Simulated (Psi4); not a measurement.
H2BF3S (SMILES FB(F)F.S), singlet, at a GFN2-xTB geometry; MP2/pcseg-3 in Psi4.

Here is a job for Psi4.
```
memory 2 GB

molecule mol {
0 1
  B     0.569146    0.496017   -0.016036
  F     1.510091   -0.199044   -0.625709
  F     0.634668    0.584300    1.307499
  F     0.004027    1.498567   -0.662575
  S    -1.217308   -1.080386   -0.106447
  H    -0.725416   -1.796921    0.904358
  H    -1.982457   -0.351400    0.706042
}

set basis pcseg-3
set reference rhf
set freeze_core true

energy('mp2')
print_variables()
```

Output, abridged:

```
    SCF Algorithm Type (re)set to DF.

   => Loading Basis Set <=

    Name: PCSEG-3
    Role: ORBITAL
    Keyword: BASIS

         ---------------------------------------------------------
                                   SCF
               by Justin Turney, Rob Parrish, Andy Simmonett
                          and Daniel G. A. Smith
                              RHF Reference
         ---------------------------------------------------------

  ==> Geometry <==

    Molecular point group: c1
    Full point group: C1

    Geometry (in Angstrom), charge = 0, multiplicity = 1:

       Center              X                  Y                   Z               Mass
    ------------   -----------------  -----------------  -----------------  -----------------
         B            0.515803855098     0.451473200752    -0.000428728374    11.009305360000
         F            1.456748855098    -0.243587799248    -0.610101728374    18.998403162730
         F            0.581325855098     0.539756200752     1.323106271626    18.998403162730
         F           -0.049315144902     1.454023200752    -0.646967728374    18.998403162730
         S           -1.270650144902    -1.124929799248    -0.090839728374    31.972071174400
         H           -0.778758144902    -1.841464799248     0.919965271626     1.007825032230
         H           -2.035799144902    -0.395943799248     0.721649271626     1.007825032230

  Running in c1 symmetry.

  Rotational constants: A =      0.16737  B =      0.08499  C =      0.08461 [cm^-1]
  Rotational constants: A =   5017.52978  B =   2547.89292  C =   2536.64696 [MHz]
  Nuclear repulsion =  231.448117156603132

  Charge       = 0
  Multiplicity = 1
  Electrons    = 50
  Nalpha       = 25
  Nbeta        = 25

  ==> Algorithm <==

  SCF Algorithm Type is DF.
  DIIS enabled.
  MOM disabled.
  Fractional occupation disabled.
  Guess Type is SAD.
  Energy threshold   = 1.00e-08
  Density threshold  = 1.00e-08
  Integral threshold = 1.00e-12

  ==> Primary Basis <==

  Basis Set: PCSEG-3
    Blend: PCSEG-3
    Number of shells: 104
    Number of basis functions: 370
    Number of Cartesian functions: 460
    Spherical Harmonics?: true
    Max angular momentum: 4

   => Loading Basis Set <=

    Name: (PCSEG-3 AUX)
    Role: JKFIT
    Keyword: DF_BASIS_SCF

  ==> Integral Setup <==

  SCF_SUBTYPE=INCORE selected. In-core MEM_DF algorithm will be used.
  Using in-core AOs.

  ==> MemDFJK: Density-Fitted J/K Matrices <==

    J tasked:                   Yes
    K tasked:                   Yes
    wK tasked:                   No
    Algorithm:                 Core
    Schwarz Cutoff:           1E-12
    Mask sparsity (%):       6.9438
    Fitting Condition:        1E-10

   => Auxiliary Basis Set <=

  Basis Set: (PCSEG-3 AUX)
    Blend: DEF2-UNIVERSAL-JKFIT
    Number of shells: 150
    Number of basis functions: 470
    Number of Cartesian functions: 563
    Spherical Harmonics?: true
    Max angular momentum: 4

  Minimum eigenvalue in the overlap matrix is 2.1750857728E-04.
  Reciprocal condition number of the overlap matrix is 2.5165735641E-05.
    Using symmetric orthogonalization.

  ==> Pre-Iterations <==

  SCF Guess: Superposition of Atomic Densities via on-the-fly atomic UHF (no occupation information).

   -------------------------
    Irrep   Nso     Nmo
   -------------------------
     A        370     370
   -------------------------
    Total     370     370
   -------------------------

  ==> Iterations <==

                           Total Energy        Delta E     RMS |[F,P]|

   @DF-RHF iter SAD:  -720.97755404380769   -7.20978e+02   0.00000e+00
   @DF-RHF iter   1:  -721.94794964836774   -9.70396e-01   1.48261e-03 ADIIS/DIIS
   @DF-RHF iter   2:  -722.03081801272663   -8.28684e-02   8.97208e-04 ADIIS/DIIS
   @DF-RHF iter   3:  -722.05842508464696   -2.76071e-02   9.57045e-05 DIIS
   @DF-RHF iter   4:  -722.05988126272155   -1.45618e-03   3.15530e-05 DIIS
   @DF-RHF iter   5:  -722.06003444476778   -1.53182e-04   9.66387e-06 DIIS
   @DF-RHF iter   6:  -722.06005090424583   -1.64595e-05   1.56663e-06 DIIS
   @DF-RHF iter   7:  -722.06005143098980   -5.26744e-07   3.27138e-07 DIIS
   @DF-RHF iter   8:  -722.06005145089398   -1.99042e-08   1.15910e-07 DIIS
   @DF-RHF iter   9:  -722.06005145262145   -1.72747e-09   4.60261e-08 DIIS
   @DF-RHF iter  10:  -722.06005145288327   -2.61821e-10   1.07536e-08 DIIS
   @DF-RHF iter  11:  -722.06005145289748   -1.42109e-11   2.59531e-09 DIIS
  Energy and wave function converged.

  ==> Post-Iterations <==

    Orbital Energies [Eh]
    ---------------------

    Doubly Occupied:

[...]
      25A     -0.441668

    Virtual:

[...]
    Final Occupation by Irrep:
              A
    DOCC [    25 ]
    NA   [    25 ]
    NB   [    25 ]

  @DF-RHF Final Energy:  -722.06005145289748

   => Energetics <=

    Nuclear Repulsion Energy =            231.4481171566031321
    One-Electron Energy =               -1463.9198499281392287
    Two-Electron Energy =                 510.4116813186387276
    Total Energy =                       -722.0600514528973690

Computation Completed

Properties will be evaluated at   0.000000,   0.000000,   0.000000 [a0]

Properties computed using the SCF density matrix

 Multipole Moments:

 ------------------------------------------------------------------------------------
     Multipole            Electronic (a.u.)      Nuclear  (a.u.)        Total (a.u.)
 ------------------------------------------------------------------------------------

 L = 1.  Multiply by 2.5417464519 to convert [e a0] to [Debye]
 Dipole X            :          4.1468277           -5.0400966           -0.8932689
 Dipole Y            :          3.4783752           -4.2087885           -0.7304133
 Dipole Z            :         -1.0877632            1.4746791            0.3869159
 Magnitude           :                                                    1.2170196

 ------------------------------------------------------------------------------------

  //>>>>>>>>>>>>>>>>>>>>>>>>>>>>>>>>>>>//
  //               DFMP2               //
  //<<<<<<<<<<<<<<<<<<<<<<<<<<<<<<<<<<<//

   => Loading Basis Set <=

    Name: (PCSEG-3 AUX)
    Role: RIFIT
    Keyword: DF_BASIS_MP2

	 --------------------------------------------------------
	                          DF-MP2
	      2nd-Order Density-Fitted Moller-Plesset Theory

	        Rob Parrish, Justin Turney, Andy Simmonett,
	           Ed Hohenstein, and C. David Sherrill
	 --------------------------------------------------------

   => Auxiliary Basis Set <=

  Basis Set: (PCSEG-3 AUX)
    Blend: DEF2-QZVPP-RI
    Number of shells: 205
    Number of basis functions: 843
    Number of Cartesian functions: 1128
    Spherical Harmonics?: true
    Max angular momentum: 5

	 --------------------------------------------------------
	                 NBF =   370, NAUX =   843
	 --------------------------------------------------------
	   CLASS    FOCC     OCC    AOCC    AVIR     VIR    FVIR
	   PAIRS       9      25      16     345     345       0
	 --------------------------------------------------------

	-----------------------------------------------------------
	 ==================> DF-MP2 Energies <====================
	-----------------------------------------------------------
	 Reference Energy          =    -722.0600514528974827 [Eh]
	 Singles Energy            =      -0.0000000000000000 [Eh]
	 Same-Spin Energy          =      -0.2771490789072572 [Eh]
	 Opposite-Spin Energy      =      -0.8383973447747646 [Eh]
	 Correlation Energy        =      -1.1155464236820216 [Eh]
	 Total Energy              =    -723.1755978765795589 [Eh]
	-----------------------------------------------------------
	 ================> DF-SCS-MP2 Energies <==================
	-----------------------------------------------------------
	 SCS Same-Spin Scale       =       0.3333333333333333 [-]
	 SCS Opposite-Spin Scale   =       1.2000000000000000 [-]
	 SCS Same-Spin Energy      =      -0.0923830263024190 [Eh]
	 SCS Opposite-Spin Energy  =      -1.0060768137297174 [Eh]
	 SCS Correlation Energy    =      -1.0984598400321364 [Eh]
	 SCS Total Energy          =    -723.1585112929295747 [Eh]
	-----------------------------------------------------------

  Variable Map:
  ----------------------------------------------------------------------------
[...]
  Array Variable Map:
  ----------------------------------------------------------------------------
[...]
[...]
```
